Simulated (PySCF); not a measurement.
Al(H)3(HOMe) (CH₇AlO), SMILES CO.[AlH3] (of its parts, which are bonded in the computed structure), neutral, multiplicity 1.

Coordinates come from a B3LYP-D3(BJ)/def2-SVP optimisation.

Computed with HF/def2-TZVPD (PySCF).

Isolated molecule, no solvent.

- total energy: -358.76709 hartree
- highest occupied level: -10.57 eV
- lowest empty level: 1.19 eV
- orbital gap: 11.76 eV
- dipole moment: 5.31 D
- quadrupole, principal values (traceless, Buckingham form, about the centre of nuclear charge): -5.24, -0.13, 5.37 D·Å
- mean static polarisability: 49.4 bohr³ (7.32 Å³)
- polarisability, principal values: 47.1, 48.4, 52.7 bohr³
